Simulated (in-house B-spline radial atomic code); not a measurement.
Ionising Rn⁸⁺ with different functionals

Computed with a B-spline radial code for spherical atoms: scalar-relativistic (spin-free X2C) Hamiltonian, Fermi nucleus of rms radius 5.6915 fm, spin-polarised at highest spin, spherical fractional occupations for the functionals, and exact exchange of hybrids averaged over the configuration. The ionisation energy is the difference of two self-consistent energies, [Xe] 4f14 5d10 → [Xe] 4f14 5d9, without Breit or QED terms; ε is the level of the shell that loses the electron (its least bound occupied spin orbital). There is no spin-orbit coupling in this Hamiltonian.

| method | rung | ΔSCF (eV) | -ε(5d) (eV) |
| --- | --- | --- | --- |
| PBE0 | global hybrid | 156.73 | 149.47 |
| B3LYP | global hybrid | 156.63 | 148.80 |
| TPSSh | global hybrid | ? | ? |
| M06-2X | global hybrid | 156.41 | 152.22 |
| BHandHLYP | global hybrid | 156.67 | 152.21 |
| r2SCAN0 | global hybrid | 157.20 | 150.02 |
| B97-1 | global hybrid | 156.67 | 148.94 |
| HSE06 | range-separated hybrid | 156.68 | 149.01 |
| wB97X | range-separated hybrid | ? | ? |
| CAM-B3LYP | range-separated hybrid | 156.55 | 150.75 |
| LC-wPBE | range-separated hybrid | 156.46 | 151.86 |

(1) What does wB97X give?

(2) What does TPSSh give?

(3) Among the functionals, which spreads more, the ΔSCF values or the orbital energies?

(4) How do they compare with the NIST value?

Answers

(1) ΔSCF 156.44 eV, and -ε(5d) = 151.76 eV.

(2) ΔSCF 156.67 eV, and -ε(5d) = 147.74 eV.

(3) The orbital energies: ΔSCF values span about 0.79 eV and the orbital energies 4.48 eV; here energy differences depend much less on the functional than eigenvalues do.

(4) NIST lists 154 eV ± 2.2 (tabulated theory, ground level to ground level). Errors run from +2.41 to +3.20 eV; all lie within about twice that uncertainty, so the table can't rank the methods.

Timing: 11 timed runs behind this needed 0.96 to 4.1 s of wall time each (median 1.3 s), on one thread (processor not recorded).
